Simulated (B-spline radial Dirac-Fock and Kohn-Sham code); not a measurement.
What relativity does to the binding energies of Po⁵⁵⁺

System: Po⁵⁵⁺ in the configuration [Ar] 3d10 4s1.

Both columns are ΔSCF binding energies of the configuration average from a radial finite-basis atomic code: non-relativistic Hartree-Fock with a point nucleus, and Dirac-Fock with a finite nucleus and the Coulomb interaction alone, averaged over the two j levels with weights 2j+1.

| shell | Hartree-Fock (eV) | Dirac-Fock (eV) | shift (eV) | shift (%) |
| --- | --- | --- | --- | --- |
| 1s | 86789.8 | 96887.9 | +10098.09 | +11.64 |
| 2s | 17398.4 | 20184.9 | +2786.46 | +16.02 |
| 2p | 16874.6 | 17858.8 | +984.23 | +5.83 |
| 3p | 6163.7 | 6483.2 | +319.52 | +5.18 |
| 3d | 5730.0 | 5749.5 | +19.52 | +0.34 |
| 4s | 3245.9 | 3529.6 | +283.69 | +8.74 |

Relativity binds 1s, 2s, 2p, 3p, 3d, 4s more strongly, among those listed most of all 2s in relative terms.

Values without a named source are computed, but for edge energies of neutral atoms, which are taken from tables.
